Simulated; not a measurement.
Problem. Calculated with a radial shooting solver on a logarithmic mesh with Libxc functionals: scalar-relativistic Kohn-Sham, LB94 model potential, spin-polarised, spherical densities, finite nucleus; open shells are filled with parallel spins first (spin-orbit coupling, left out, can overturn this in heavy ions); Fermi nuclear charge, rms radius of each element as measured or else 0.836 A^(1/3) + 0.57 fm. Response by self-consistent Sternheimer equations with the Hartree and adiabatic LDA kernel, the relativistic mass of each level held fixed and spin-orbit coupling left out. For heavy and open-shell atoms this level of theory can miss by tens of per cent. Rank Ca2+, Xe, Er3+, Tb2+, Po, H, Cl3+, Ru (NIST ground configurations) by static dipole polarisability, largest first.

Solution. Ru 44.43, Po 42.10, Xe 27.03, Tb2+ 8.164, H 5.199, Er3+ 4.821, Cl3+ 4.319, Ca2+ 3.392 bohr^3.

Run times: 8 timed runs behind this needed 0.07 to 2 s of wall time each (median 1.3 s), on one thread (processor not recorded).
